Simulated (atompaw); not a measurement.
How hard is this Po PAW (atompaw) potential?

| Quantity | Value |
| --- | --- |
| Element | Po |
| Generator | atompaw 4.2.0.5 |
| Type | PAW |
| Functional | PBE |
| Relativity | scalar-relativistic |
| Frozen core | [Xe] 4f14 |
| Valence charge | 16 |
| Reference configuration | 5d10 6s1.5 6p4.5 |
| Partial waves | 6s (bound): rc 2.20 bohr; 6s channel at -0.6 Ry: rc 2.20 bohr; 6p (bound): rc 2.20 bohr; 6p channel at 1.4 Ry: rc 2.20 bohr; 5d (bound): rc 2.20 bohr; 5d channel at 2.15 Ry: rc 2.20 bohr |
| Local potential | bessel scheme, radius 1.80 bohr |
| Core correction | smooth core density matched at 2.10 bohr |
| Augmentation charge | sinc compensation charge, radius 2.10 bohr; PAW radius 2.20 bohr; waves and projectors: custom polynom2 7 10 vanderbiltortho |

The pseudo-atom Hamiltonian at the reference potential is diagonalised in spherical Bessel functions j_l(qr) that vanish at 20 bohr, with q² up to the cutoff. All-electron valence levels (Ry): 6s -1.2794, 6p -0.4372, 5d -2.5008.

Q: How do the lowest levels (Ry) of each channel move with the cutoff, and are there ghosts?

A:

```tsv
cutoff (Ry)	s #1	p #1	p #2	d #1	d #2	f #1	f #2	Σ f·Δε (mRy)
8	-1.2776	-0.4345	0.0235	-1.6083	0.0537	0.1114	0.2315	8939.5
15	-1.2793	-0.4371	0.0234	-2.4838	0.0534	0.1114	0.2314	170.5
25	-1.2794	-0.4372	0.0234	-2.5005	0.0534	0.1114	0.2314	3.2
45	-1.2794	-0.4372	0.0234	-2.5006	0.0534	0.1114	0.2314	2.4
60	-1.2794	-0.4372	0.0234	-2.5007	0.0533	0.1114	0.2314	1.1
90	-1.2794	-0.4372	0.0234	-2.5008	0.0533	0.1114	0.2314	0.4
400	-1.2794	-0.4372	0.0234	-2.5008	0.0533	0.1114	0.2314	0.0
```

Result: no extra level below or beside the all-electron valence levels (s, p, d, f tested); 10 mRy is reached at 21 Ry and 1 mRy at 70 Ry.

Timing: the atompaw run behind this needed 6.8 s of wall time on one thread (processor not recorded).
